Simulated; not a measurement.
Species: Hs2+. Configuration: [Rn] 5f14 6d5 7s1. All-electron calculation, scalar-relativistic Kohn-Sham, PBE, spin-polarised, spherical densities, finite nucleus; open shells are filled with parallel spins first (spin-orbit coupling, left out, can overturn this in heavy ions); Fermi nuclear charge, rms radius 5.97 fm (estimated from 0.836 A^(1/3) + 0.57 fm). Program: a radial shooting solver on a logarithmic mesh with Libxc functionals.

Radial electron density D(r) = 4 pi r^2 rho(r):

| r (bohr) | D(r) (e/bohr) | spin D(r) |
|---|---|---|
| 0.001363 | 73.99 | 0.00277 |
| 0.0016 | 85.66 | 0.00313 |
| 0.001863 | 97.56 | 0.00346 |
| 0.002168 | 110.0 | 0.00376 |
| 0.002545 | 123.3 | 0.00401 |
| 0.002962 | 135.5 | 0.00414 |
| 0.003449 | 146.7 | 0.00412 |
| 0.004047 | 156.6 | 0.00390 |
| 0.004711 | 163.3 | 0.00345 |
| 0.005485 | 166.7 | 0.00274 |
| 0.006436 | 166.4 | 0.00172 |
| 0.007493 | 162.4 | 0.000575 |
| 0.008723 | 155.8 | -0.000601 |
| 0.01024 | 148.0 | -0.00161 |
| 0.01192 | 142.5 | -0.00199 |
| 0.01387 | 141.8 | -0.00139 |
| 0.01628 | 148.9 | 0.000811 |
| 0.01895 | 163.9 | 0.00490 |
| 0.02206 | 184.6 | 0.0115 |
| 0.02589 | 206.9 | 0.0218 |
| 0.03014 | 221.1 | 0.0361 |
| 0.03509 | 222.5 | 0.0564 |
| 0.04118 | 209.5 | 0.0861 |
| 0.04794 | 190.5 | 0.122 |
| 0.05581 | 177.7 | 0.159 |
| 0.06549 | 181.7 | 0.185 |
| 0.07625 | 200.6 | 0.176 |
| 0.08876 | 218.9 | 0.122 |
| 0.1042 | 217.3 | 0.0326 |
| 0.1213 | 191.7 | -0.0267 |
| 0.1412 | 160.6 | 0.00337 |
| 0.1657 | 148.2 | 0.141 |
| 0.1929 | 159.6 | 0.280 |
| 0.2245 | 170.6 | 0.294 |
| 0.2635 | 155.0 | 0.147 |
| 0.3067 | 116.8 | 0.0202 |
| 0.3571 | 81.28 | 0.111 |
| 0.419 | 66.40 | 0.425 |
| 0.4878 | 67.37 | 0.641 |
| 0.5679 | 66.56 | 0.521 |
| 0.6665 | 56.56 | 0.147 |
| 0.7759 | 43.21 | -0.00846 |
| 0.9032 | 31.82 | 0.396 |
| 1.06 | 23.23 | 1.43 |
| 1.234 | 17.02 | 2.61 |
| 1.437 | 11.95 | 3.51 |
| 1.686 | 7.815 | 3.79 |
| 1.962 | 5.031 | 3.38 |
| 2.285 | 3.102 | 2.56 |
| 2.681 | 1.705 | 1.57 |
| 3.121 | 0.8400 | 0.815 |
| 3.634 | 0.3464 | 0.343 |
| 4.264 | 0.1078 | 0.107 |
| 4.964 | 0.02687 | 0.0268 |
| 5.779 | 0.004805 | 0.00480 |
| 6.782 | 0.0005184 | 0.000518 |

D(r) has 5 maxima, at r = 0.00585, 0.0329, 0.0954, 0.226, 0.520 bohr, and minima at 0.0131, 0.0586, 0.163, 0.436 bohr, inside which lie 1.79, 10.57, 30.22, 62.84 electrons.

Cost: the calculation behind this took 0.39 s (wall time) on one thread (processor not recorded).
